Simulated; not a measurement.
All numbers were calculated with an electronic-structure code.

A structure relaxed at PBE0-D4/def2-TZVP, charge 0, multiplicity 1:

```xyz
13

C     0.8272    1.3965   -0.4010
N     0.0310    0.2178   -0.1693
C    -1.0166    0.0064   -1.1367
Ga    0.3200   -0.8977    1.2053
O    -0.6470   -2.3530    1.5048
F     1.6252   -0.5455    2.3263
H     0.2095    2.3053   -0.3839
H     1.3257    1.3564   -1.3797
H     1.5982    1.5004    0.3643
H    -0.6082   -0.1012   -2.1514
H    -1.5838   -0.8976   -0.9070
H    -1.7206    0.8502   -1.1537
H    -0.3607   -2.8380    2.2819
```

Problem. Give its formula and SMILES.

Solution. C2H7FGaNO, `C[N](C)[Ga]([OH])[F]`.

Problem. Point group (tolerance 0.08 Å, 0.16 Å for H)?

Solution. Cs.

Problem. Summarise the bond lengths by kind.

Solution. 2 × C–N 1.441 to 1.442 Å; 6 × C–H 1.091 to 1.099 Å; 1 × Ga–N 1.794 Å; 1 × Ga–O 1.773 Å; 1 × F–Ga 1.756 Å; 1 × H–O 0.960 Å.

Wall-clock time of a run on this molecule (13 atoms): PBE0-D4/def2-TZVP relaxation, 27 s. It ran on one NVIDIA H100 GPU, with 2 threads of AMD EPYC 7R13. The host and GPU were shared with other jobs. The program was a development build.
